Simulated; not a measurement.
Reactions of CH6ClNSi2 (`C=N[SiH]([SiH3])Cl`).

Computed with an electronic-structure code on PBE0-D4/def2-TZVP structures; ΔE is electronic, products minus reactants. CCSD(T)/CBS is the MP2 limit (def2-TZVPP, def2-QZVPP) plus CCSD(T) − MP2 in def2-TZVPP, frozen cores. This one scheme is used for every species. Functionals use def2-TZVPP. def2 core potentials past Kr. For Br, Ge, Te outer-core shells are correlated without core-valence functions, which leaves a few kJ/mol of doubt a bond. Scalar relativity is left out up to krypton. Each species was taken in one conformer, which may not be the lowest.

```
                                                                     reaction  CCSD/CBS(def2) (eV)  HF/CBS(def2) (eV)  ωB97M-V (eV)  CCSD(T)/CBS(def2) (eV)
                    `C=N[SiH]([SiH3])Cl` + `BO` → `BO[SiH]([SiH3])Cl` + `C=N`                -0.42              -0.52         -0.37                   -0.39
   `C=N[SiH]([SiH3])Cl` + `N[SiH](F)Br` → `F[SiH](Br)N[SiH3]` + `C=N[SiH2]Cl`                -0.59              -0.75         -0.58                   -0.57
   `C=N[SiH]([SiH3])Cl` + `CO[SiH](N)O` → `CO[SiH](N)O[SiH3]` + `C=N[SiH2]Cl`                -1.15              -1.42         -1.13                   -1.10
`C=N[SiH]([SiH3])Cl` + `[OH][GeH2][F]` → `[F][GeH2][O][SiH3]` + `C=N[SiH2]Cl`                -1.08              -1.38         -1.05                   -1.03
                   `C=N[SiH]([SiH3])Cl` + `CBN` → `CBN[SiH3]` + `C=N[SiH2]Cl`                -0.42              -0.58         -0.42                   -0.40
     `C=N[SiH]([SiH3])Cl` + `C=N[SiH2]N` → `C=N[SiH2]N[SiH3]` + `C=N[SiH2]Cl`                -0.60              -0.77         -0.60                   -0.58
           `C=N[SiH]([SiH3])Cl` + `OC[TeH]` → `[SiH3]OC[TeH]` + `C=N[SiH2]Cl`                -0.91              -1.11         -0.91                   -0.89
```

Largest T1 diagnostic: 0.014, for `BO`.

Wall times of runs on species here (5 to 15 atoms): PBE0-D4/def2-TZVPP single point (17 runs), 0.65 to 4.5 s each on 2 to 4 threads, plus one NVIDIA H100 GPU for one of the runs; PBE0-D4/def2-TZVP vibrational analysis (12 runs), 11 s to 3.5 min each on 2 to 4 threads. They ran on various AMD EPYC, Arm Neoverse and Intel Xeon processors (where recorded). Some hosts and some GPUs were shared, so the times are rough. The program was a development build.
